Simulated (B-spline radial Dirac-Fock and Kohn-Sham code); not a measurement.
These are calculated numbers from a B-spline atomic structure program; the model is Dirac-Fock densities.

**Question.** This computed X-ray form factor belongs to an atom or ion in its tabulated ground configuration. Which?

| sin θ/λ (Å⁻¹) | f₀ |
| --- | --- |
| 0.05 | 71.789 |
| 0.09 | 71.320 |
| 0.18 | 69.357 |
| 0.35 | 62.990 |
| 0.54 | 54.015 |
| 0.67 | 48.045 |
| 1.29 | 28.744 |
| 1.99 | 18.072 |
| 3.08 | 12.141 |

**Answer.** Np²¹⁺, with 72 electrons in [Xe] 4f14 5d4. f₀ tends to the number of electrons as s goes to zero, which the first rows give only roughly, and the rate of fall reflects the nuclear charge, 93.

**Question.** This computed X-ray form factor belongs to an atom or ion in its tabulated ground configuration. Which?

```tsv
sin θ/λ (Å⁻¹)	f₀
0.1	48.371
0.6	33.006
0.7	29.560
0.8	26.511
1.1	20.067
1.8	13.580
2.5	9.170
3	7.003
6	3.227
```

**Answer.** Dy¹⁷⁺, with 49 electrons in [Kr] 4d10 4f3. f₀ tends to the number of electrons as s goes to zero, which the first rows give only roughly, and the rate of fall reflects the nuclear charge, 66.

**Question.** This computed X-ray form factor belongs to an atom or ion in its tabulated ground configuration. Which?

```csv
sin θ/λ (Å⁻¹),f₀
0.07,18.990
0.11,18.975
0.13,18.965
0.19,18.925
0.75,17.886
1.1,16.726
1.62,14.586
2.38,11.352
2.88,9.560
```

**Answer.** At⁶⁶⁺, with 19 electrons in [Ar] 3d1. f₀ tends to the number of electrons as s goes to zero, which the first rows give only roughly, and the rate of fall reflects the nuclear charge, 85.
